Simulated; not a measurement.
Born–Oppenheimer molecular dynamics of BFH$_{4}$SSi (8 atoms, charge 0, multiplicity 1). It starts at the highest image of a converged band. Of that band: A structure lower than the first end lies on the path between it and the top, so the climb from that side starts below the end, which may itself be a saddle point or a shallow side well. A vibrational analysis at the climbing image gives one clearly imaginary mode, 406i cm⁻¹: a first-order saddle point.

Computed with an electronic-structure code, RKS PBE-D4/6-31G*.

```
ensemble                      : NVE (velocity Verlet)
time step                     : 0.5 fs
steps asked                   : 200
starting velocities drawn for : 100 K
seed                          : 7007
```

First frame:

```xyz
8
Properties=species:S:1:pos:R:3
F -1.523 -1.437 0.512
B -0.883 -0.331 0.926
Si 0.640 0.440 0.002
S 1.595 -0.177 -1.822
H -1.294 0.316 1.860
H -0.906 0.850 -0.259
H 1.167 1.779 0.398
H 1.296 -1.497 -1.672
```

(1) How far do the bonds stretch over the last three quarters of this one trajectory? (Pairs bonded in most of those frames.)

Results:

(1) 
| bond | mean (Å) | spread (Å) | shortest | longest |
| --- | --- | --- | --- | --- |
| F1–B2 | 1.349 | 0.015 | 1.33 | 1.37 |
| B2–Si3 | 1.941 | 0.014 | 1.91 | 1.96 |
| B2–H5 | 1.209 | 0.013 | 1.19 | 1.23 |
| Si3–S4 | 2.144 | 0.011 | 2.13 | 2.17 |
| Si3–H6 | 1.638 | 0.027 | 1.59 | 1.69 |
| Si3–H7 | 1.497 | 0.038 | 1.44 | 1.55 |
| S4–H8 | 1.362 | 0.015 | 1.34 | 1.38 |

Mean temperature of the second half: 56 K. The conserved energy stayed within 0.057 meV per atom of its start (net change 0.047 meV per atom), so the integration is sound. The temperature averaged 0.56 of the 100 K drawn at the start: a run that starts near a minimum puts about half its kinetic energy into the potential. A run of 0.1 ps of so small a system gives no equilibrium averages. The orbitals stay closed-shell, which can raise the energy where a bond breaks towards radicals; this wasn't checked here.

The run took 12 min on 1 thread of Arm Neoverse N1, with other jobs on the host, peak memory 0.15 GiB.
